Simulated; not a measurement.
Reactions of CH9GeNSi, SMILES `NC[SiH2][GeH3]`.

Calculated with an electronic-structure code (gas phase, PBE0-D4/def2-TZVP geometries, no zero-point term in ΔE). CBS: MP2 limit from def2 TZ/QZ plus the TZ coupled-cluster correction, frozen cores. Functionals use def2-TZVPP. B3LYP here is the variant with VWN-RPA as its local correlation; programs differ in this. For Ge outer-core shells are correlated without core-valence functions, which leaves a few kJ/mol of doubt a bond. Scalar relativity is left out up to krypton. Each species was taken in one conformer, which may not be the lowest.

| reaction | CCSD(T)/CBS(def2) (kcal/mol) |
| --- | --- |
| `NC[SiH2][GeH3]` + `OC(O)=S` → `OC(=S)[O][GeH3]` + `NC[SiH3]` | -3.3 |
| `NC[SiH2][GeH3]` + `[GeH3][SiH2][GeH3]` → `[GeH3][SiH2][GeH2][SiH2][GeH3]` + CH₃NH₂ | -11.4 |
| `NC[SiH2][GeH3]` + `NB(O)F` → `OB(F)[NH][GeH3]` + `NC[SiH3]` | ? |
| `NC[SiH2][GeH3]` + `CCO` → `CCOCN` + `[SiH3][GeH3]` | 6.1 |
| `NC[SiH2][GeH3]` + `O[SiH2]F` → `F[SiH2][O][GeH3]` + `NC[SiH3]` | -4.3 |

Question: Fill in the missing values. (An estimate is asked.)

Answer: Computed: `NC[SiH2][GeH3]` + `NB(O)F` → `OB(F)[NH][GeH3]` + `NC[SiH3]`: +1.0 kcal/mol.

Largest T1 diagnostic: 0.016, for `OC(O)=S`.

Wall-clock times of runs on species here: PBE0-D4/def2-TZVP vibrational analysis (9 runs), 25 s to 1.8 min each. They ran on 2 to 4 threads of various Arm Neoverse and Intel Xeon processors (where recorded). Some shared hosts; development build.
